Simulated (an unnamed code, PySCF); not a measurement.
C2H9BrN2Si, singlet, at a GFN2-xTB geometry. Base run: CASSCF(4,4)/STO-3G in PySCF.

Input for PySCF:
```python
from pyscf import gto, scf, mcscf
import numpy

mol = gto.Mole()
mol.atom = '''
    C     1.968827   -0.449702   -1.807649
    C     0.976817    0.696508   -1.636813
    Si   -0.525484    0.257654   -0.562543
    N    -1.408258   -1.007299   -1.310731
    N    -1.690179    1.462585   -0.190386
    Br    0.272025   -0.272661    1.471143
    H     1.504825   -1.289343   -2.321773
    H     2.329313   -0.796846   -0.840897
    H     2.828714   -0.129099   -2.393212
    H     0.630198    1.021035   -2.618981
    H     1.499083    1.548417   -1.195413
    H    -0.921663   -1.792885   -1.706771
    H    -2.281362   -1.299618   -0.904560
    H    -2.274208    1.817974   -0.926348
    H    -1.463805    2.188493    0.468135
'''
mol.basis = 'sto-3g'
mol.charge = 0
mol.spin = 0
mol.verbose = 4
mol.build()

mf = scf.RHF(mol)
mf.kernel()
mc = mcscf.CASSCF(mf, 4, 4)
mc.fix_spin_(ss=0.0)
mc.kernel()
occ = numpy.linalg.eigvalsh(mc.fcisolver.make_rdm1(mc.ci, mc.ncas, mc.nelecas))[::-1]
ss = mc.fcisolver.spin_square(mc.ci, mc.ncas, mc.nelecas)[0]
print('natural occupations', occ.round(4), ' <S^2>', round(ss, 4))
```

Programs used: unnamed code, PySCF; a row that names a program was run with it.

Each row names what was changed in the base input (with any setting that the change needs).

| change | ΔE vs base (mEh) | natural occupations | <S^2> of the state |
|---|---|---|---|
| base | 0.000 | 1.98 1.98 0.02 0.01 | 0.00 |
| code = unnamed; correction = SC-NEVPT2, all electrons | -218.9 | - | - |
| conv_tol = 1e-5 | 0.000 | 1.98 1.98 0.02 0.01 | 0.00 |
| orbitals = fixed (CASCI); correction = SC-NEVPT2 | -209.0 | 2.00 2.00 0.00 0.00 | 0.00 |
| code = unnamed | ? | - | - |
| active space = 4 electrons, 5 orbitals | 1.721 | 1.99 1.98 0.02 0.01 0.00 | 0.00 |
| active space = 8 electrons, 7 orbitals | -15.778 | 2.00 1.99 1.98 1.98 0.03 0.02 0.01 | 0.00 |
| state_average = 2 states | 14.393 | - | - |
| active space = 8 electrons, 9 orbitals | -34.316 | 1.99 1.98 1.98 1.98 0.03 0.02 0.01 0.01 0.00 | 0.00 |
| start = MP2 natural orbitals | ? | ? | 0.00 |
| correction = SC-NEVPT2 | ? | 1.98 1.98 0.02 0.01 | 0.00 |

Complete the blanks.


- code = unnamed, ΔE vs base (mEh): -10.143
- start = MP2 natural orbitals, ΔE vs base (mEh): -1.774
- start = MP2 natural orbitals, natural occupations: 1.99 1.98 0.02 0.01
- correction = SC-NEVPT2, ΔE vs base (mEh): -214.4

Active orbitals are taken around the Fermi level unless the row says otherwise; CASSCF can end in different local minima, and two programs can end on different orbitals. State-averaged rows give the lowest state.
